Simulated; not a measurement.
One geometry of Au(CO)(CN) (AuC2NO), several levels of theory.

```yaml
crystal:
  periodic: [false, false, false]
  atoms:
    - {symbol: Au, position_ang: [0.000285, 0.000510, 0.024166]}
    - {symbol: C, position_ang: [0.040938, 0.029542, 1.963816]}
    - {symbol: O, position_ang: [0.065321, 0.046273, 3.108468]}
    - {symbol: C, position_ang: [-0.041041, -0.029507, -1.959826]}
    - {symbol: N, position_ang: [-0.065503, -0.046828, -3.136623]}
basis:
  gaussian: {orbitals: def2-TZVP, initial_orbitals: start.molden}
correlation: {method: mp2}
scf: {omitted_lower_state_checks: [starts]}
output: {orbitals: {seedname: orbitals}}
```

The file start.molden holds the orbitals of an earlier run on this structure, at another level or in another basis.

```sh
$ dft run in.yaml --threads 4 --pin off --events-out ev --progress --plain --max-ram 3916MiB
```

Output, abridged:

```
Functional definition: HF
1179 factors; integrals over basis functions are off by at most 1.3e-3 eV
mean field evaluation 1: about -9248.7154 eV, gradient 2.7e1 eV
mean field evaluation 2: about -9249.6931 eV, gradient 1.1e0 eV
mean field evaluation 4: about -9250.3361 eV, gradient 2.6e-2 eV
mean field evaluation 8: about -9250.3362 eV, gradient 1.3e-6 eV
mean field -9250.33619308 eV, -339.9435849926 hartree, gradient 5.9e-6 eV, S^2 0.000000; 0 other end points of the search recorded, 0 dependent functions left out
4 core orbitals not correlated: weight in the atoms' cores, before any rotation towards them, 1.000 or more for the frozen orbitals, at most 0.000 for the correlated occupied ones
reference -9250.33619308 eV, -339.9435849926 hartree; 19, 19 occupied and 141, 141 virtual orbitals, 1179 factors
second order -31.66626940 eV of doubles, -0.00000000 eV of singles
Total energy: -9282.00246248 eV, -341.1072989288 hartree
Checks for a lower state left out: starts
```

It took 1.3 s on 4 threads of AMD EPYC 7B13 on a shared host.

The first input with `hamiltonian: {xc: {name: B3LYP}, dispersion: d4}` and without the key `correlation` (abridged; 1.2 s):

```
Functional definition: B3LYP
mean field -9308.29261450 eV, -342.0734441954 hartree, gradient 7.3e-5 eV, S^2 0.000000
Total energy: -9308.48330937 eV, -342.0804521029 hartree
Checks for a lower state left out: starts
```

As the first input, with `gaussian: {orbitals: def2-TZVPP, initial_orbitals: start.molden}`, `correlation: {method: ccsd_t}` (abridged; 58 s):

```
Functional definition: HF
mean field -9250.36861063 eV, -339.9447763155 hartree, gradient 6.4e-6 eV, S^2 0.000000
4 core orbitals not correlated: weight in the atoms' cores, before any rotation towards them, 1.000 or more for the frozen orbitals, at most 0.000 for the correlated occupied ones
second order -36.72508158 eV of doubles, -0.00000000 eV of singles
cycle   1  -33.55755764 eV  change     3.2e0 eV  update   1.9e-1
cycle   2  -34.84708625 eV  change    -1.3e0 eV  update   7.2e-2
cycle   3  -35.10252701 eV  change   -2.6e-1 eV  update   2.9e-2
cycle   4  -35.09544952 eV  change    7.1e-3 eV  update   1.1e-2
cycle   5  -35.07475611 eV  change    2.1e-2 eV  update   4.3e-3
cycle   6  -35.07805696 eV  change   -3.3e-3 eV  update   1.7e-3
cycle   7  -35.08030535 eV  change   -2.2e-3 eV  update   6.3e-4
cycle   8  -35.08012685 eV  change    1.8e-4 eV  update   3.0e-4
cycle   9  -35.07983328 eV  change    2.9e-4 eV  update   9.9e-5
cycle  10  -35.07990901 eV  change   -7.6e-5 eV  update   4.8e-5
cycle  11  -35.07989027 eV  change    1.9e-5 eV  update   2.1e-5
cycle  12  -35.07983654 eV  change    5.4e-5 eV  update   8.2e-6
cycle  13  -35.07985229 eV  change   -1.6e-5 eV  update   3.4e-6
perturbative correction -1.72781269 eV, -0.0634959452 hartree
Total energy: -9287.17627561 eV, -341.2974330546 hartree
Checks for a lower state left out: starts
```

The first input with `hamiltonian: {xc: pbe, dispersion: d4}` and without the key `correlation` (abridged; 0.9 s):

```
Functional definition: PBE
mean field -9302.04302800 eV, -341.8437761277 hartree, gradient 9.1e-6 eV, S^2 0.000000
Total energy: -9302.15867095 eV, -341.8480259277 hartree
Checks for a lower state left out: starts
```

The first input with `hamiltonian: {xc: pbe0, dispersion: d4}`, `output: {forces: true, orbitals: {seedname: orbitals}}` and without the key `correlation` (abridged; 1.6 s):

```
Functional definition: PBE0
mean field -9300.34448459 eV, -341.7813558088 hartree, gradient 2.4e-5 eV, S^2 0.000000
Total energy: -9300.44232026 eV, -341.7849512034 hartree
Atom 0 force     0.001904     0.001238     0.104206 eV/Å
Atom 1 force     0.050450     0.033448     2.329525 eV/Å
Atom 2 force    -0.055802    -0.037575    -2.598009 eV/Å
Atom 3 force    -0.048952    -0.033771    -2.358352 eV/Å
Atom 4 force     0.052400     0.036660     2.522631 eV/Å
Dipole moment:     0.028412     0.020500     1.364710 e Å
Checks for a lower state left out: starts
```

As the first input, with `hamiltonian: {xc: {text: "exchange = 0.90*pbe_x + 0.10*exact_x\ncorrelation = pbe_c"}}` and without the key `correlation` (abridged; 1.1 s):

```
Functional definition: unnamed
mean field -9301.32847975 eV, -341.8175169639 hartree, gradient 8.6e-5 eV, S^2 0.000000
Total energy: -9301.32851270 eV, -341.8175181750 hartree
Checks for a lower state left out: starts
```

Geometry: PBE-D4/def2-SVP.

In the def2 sets Au takes a core potential; there is no spin–orbit coupling. B3LYP takes the VWN-RPA correlation. Correlated methods freeze 4 core orbitals; core or outer-core shells of Au are correlated, in sets that lack core-valence functions.
